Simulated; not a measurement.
Fractional charge and spin in the 6d shell of rutherfordium: the spin-up occupation runs from 0 to 1 and the spin-down occupation from 0 to 1; the fullest corner is Rf, [Rn] 5f14 7s2 6d(up 1, down 1). All-electron calculation, scalar-relativistic Kohn-Sham, LDA (Slater exchange, Perdew-Wang correlation), spin-polarised, spherical densities, finite nucleus; Fermi nuclear charge, rms radius of each element as measured or else 0.836 A^(1/3) + 0.57 fm. Program: a radial shooting solver on a logarithmic mesh with Libxc functionals. Energy (eV) minus the two flat planes that join the four corners (they meet along the diagonal where the two added fractions sum to one electron); zero is where a piecewise linear energy would lie.

down \ up,0,0.25,0.5,0.75,1
0,0.000,-0.825,-1.088,-0.807,0.000
0.25,-0.825,-1.054,-0.742,0.094,-0.679
0.5,-1.088,-0.742,0.126,-0.619,-0.887
0.75,-0.807,0.094,-0.619,-0.859,-0.651
1,0.000,-0.679,-0.887,-0.651,0.000

Corners above the fullest one (they belong to Rf+ and the next ion): (up 1, down 0) 5.726 eV, (up 0, down 1) 5.726 eV, (up 0, down 0) 19.896 eV. With half an added electron in each spin the energy lies 0.126 eV from the planes, and with half an added electron in spin up alone -1.088 eV. The planes are only a guide here: the flat-plane condition holds for ground states with one frontier orbital, while this shell is degenerate and averaged over m.

Cost: 15 timed runs behind this took 0.38 to 0.4 s of wall time each (median 0.39 s), on one thread (processor not recorded).
